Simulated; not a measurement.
The same path of ClGeH3 + H4OSi (11 atoms, charge 0, multiplicity 1) was run 3 times with different band settings. Lost on the way: Ge1–H2, O6–H11. Made: Ge1–O6, H2–H11.

Theory: RKS B3LYP/def2-SVP.

Relaxed end points:

```xyz
11
Properties=species:S:1:pos:R:3
Ge -0.297 -0.331 -0.422
H -0.726 -0.717 1.001
Cl 1.829 -0.806 -0.641
H -0.499 1.156 -0.732
H -1.026 -1.213 -1.453
O 1.053 1.590 1.846
Si 2.716 1.819 1.894
H 3.446 0.586 2.304
H 3.124 2.240 0.533
H 3.055 2.896 2.874
H 0.619 1.418 2.691
```

```xyz
11
Properties=species:S:1:pos:R:3
Ge 0.588 0.025 -0.512
H -1.408 1.173 3.112
Cl 2.224 -0.106 -1.947
H -0.533 0.878 -1.121
H 0.193 -1.406 -0.120
O 1.189 0.862 0.928
Si 2.641 1.394 1.566
H 3.610 0.267 1.700
H 3.244 2.455 0.710
H 2.341 1.952 2.912
H -0.791 1.146 2.666
```

Common settings: movable images 7; climbing image yes; spring 5.0 eV/Å²; optimiser quadratic models (default); force threshold 0.03 eV/Å; iteration limit 60; end points relaxed.

| run | start path |
| --- | --- |
| 1 | through a guess of the saddle point |
| 2 | straight line |
| 3 | straight line |

What does each run give, and how far can it be trusted?

Run 1: converged after 25 iterations, highest image 1.681 eV above the first end. Neighbouring images differ by up to 1.5 eV, so the band resolves the path poorly. A vibrational analysis at the climbing image gives one clearly imaginary mode, 1338i cm⁻¹: a first-order saddle point.
Run 2: converged after 29 iterations, highest image 1.681 eV above the first end. Neighbouring images differ by up to 1.5 eV, so the band resolves the path poorly. Another band between the same ends (7 images) ends at a top of the same energy, where a vibrational analysis finds 1 clearly imaginary mode.
Run 3: converged after 29 iterations, highest image 1.681 eV above the first end. Neighbouring images differ by up to 1.5 eV, so the band resolves the path poorly. Another band between the same ends (7 images) ends at a top of the same energy, where a vibrational analysis finds 1 clearly imaginary mode.
The orbitals stay closed-shell, which can raise the energy where a bond breaks towards radicals; this wasn't checked here.

Wall times: B3LYP/def2-SVP relaxation (2 runs, 11 atoms), 38 to 42 s each; B3LYP/def2-SVP vibrational analysis, 97 s; B3LYP/def2-SVP path search (3 runs, 11 atoms), 6.2 to 7.2 min each. They ran on 4 threads of Arm Neoverse V1. Launch command: `dft run input.yaml --threads 4 --pin off --max-ram 5120MiB --backend cpu --events-out ev --progress --plain --runs-dir out`. The times give a sense of scale, and aren't a controlled comparison. The hosts were shared, so the times are rough. The program was a development build.
